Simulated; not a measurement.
Neutral osmium, configuration [Xe] 4f14 5d6 6s2.

Method: Dirac Kohn-Sham, PBE, spin-unpolarised, spherical densities, finite nucleus; open shells are shared between the two j in proportion to 2j + 1; Fermi nuclear charge, rms radius 5.4126 fm; computed with a radial shooting solver on a logarithmic mesh with Libxc functionals.

Energy parts (hartree):
part                       energy
total                 -17278.6117
kinetic                19603.0357
electron-nucleus      -43285.7202
Hartree                 6744.8740
exchange-correlation    -340.8012

Orbitals (lengths in bohr, moments of r in powers of bohr):
orbital  occ.  eigenvalue (hartree)      <r>  small-component weight
1s1/2       2             -2709.725  0.01774                8.26e-02
2s1/2       2             -471.6079  0.07427                1.88e-02
2p1/2       2             -451.6280  0.06130                1.89e-02
2p3/2       4             -395.3596  0.06950                1.69e-02
3s1/2       2             -109.7421   0.1934                6.22e-03
3p1/2       2             -100.7806   0.1835                6.17e-03
3p3/2       4             -88.51018   0.1986                5.61e-03
3d3/2       4             -73.46269   0.1734                5.50e-03
3d5/2       6             -70.80461   0.1781                5.34e-03
4s1/2       2             -23.15722   0.4318                2.07e-03
4p1/2       2             -19.39212   0.4357                1.98e-03
4p3/2       4             -16.51019   0.4693                1.77e-03
4d3/2       4             -10.32408   0.4825                1.57e-03
4d5/2       6              -9.79023   0.4938                1.51e-03
5s1/2       2              -3.35472    1.007                4.87e-04
5p1/2       2              -2.19387    1.100                4.08e-04
4f5/2       6              -1.96272   0.5525                1.12e-03
4f7/2       8              -1.85963   0.5607                1.10e-03
5p3/2       4              -1.74439    1.201                3.46e-04
5d3/2     2.4              -0.25372    1.769                1.67e-04
6s1/2       2              -0.22603    2.982                5.52e-05
5d5/2     3.6              -0.21523    1.854                1.54e-04
6p1/2       0              -0.06198    4.250                2.55e-05
6p3/2       0              -0.04179    4.881                1.88e-05

The highest occupied level is 5d5/2 at -5.857 eV. The electron density at the nucleus is 1.675e+06 e/bohr^3.

Timing: the run behind this took 0.25 s of wall time on one thread (processor not recorded).
